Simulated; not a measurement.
Task: The mean radii <r> (bohr) of the occupied orbitals of an atom or ion are listed with their occupations. Method: scalar-relativistic Kohn-Sham, SCAN, spin-unpolarised, spherical densities, finite nucleus; meta-GGA in the generalised Kohn-Sham scheme; Fermi nuclear charge, rms radius of each element as measured or else 0.836 A^(1/3) + 0.57 fm; computed with a radial shooting solver on a logarithmic mesh with Libxc functionals.

orbital  occ.      <r>
1s          2  0.01322
2s          2  0.05546
2p          6  0.05199
3s          2   0.1431
3p          6   0.1478
3d         10   0.1347
4s          2   0.3092
4p          6   0.3337
4d         10   0.3460
4f         14   0.3405
5s          2   0.6403
5p          6   0.7206
5d         10   0.8427
6s          2    1.422
6p          6    1.788
7s          2    4.101
5f          6    1.434

Name the element and its charge.

Result: Z = 94, plutonium, charge 0: Pu in [Rn] 5f6 7s2. The 1s radius gives Z: for a bare nucleus <r> = (2 gamma + 1)/(2Z) with gamma = sqrt(1 - (Z/c)^2), 0.01306 bohr for Z = 94, and screening makes it slightly larger (0.01322 here). The occupations add up to 94, and the charge is Z minus that.

Time and hardware: the run behind this needed 0.27 s on one thread (processor not recorded).
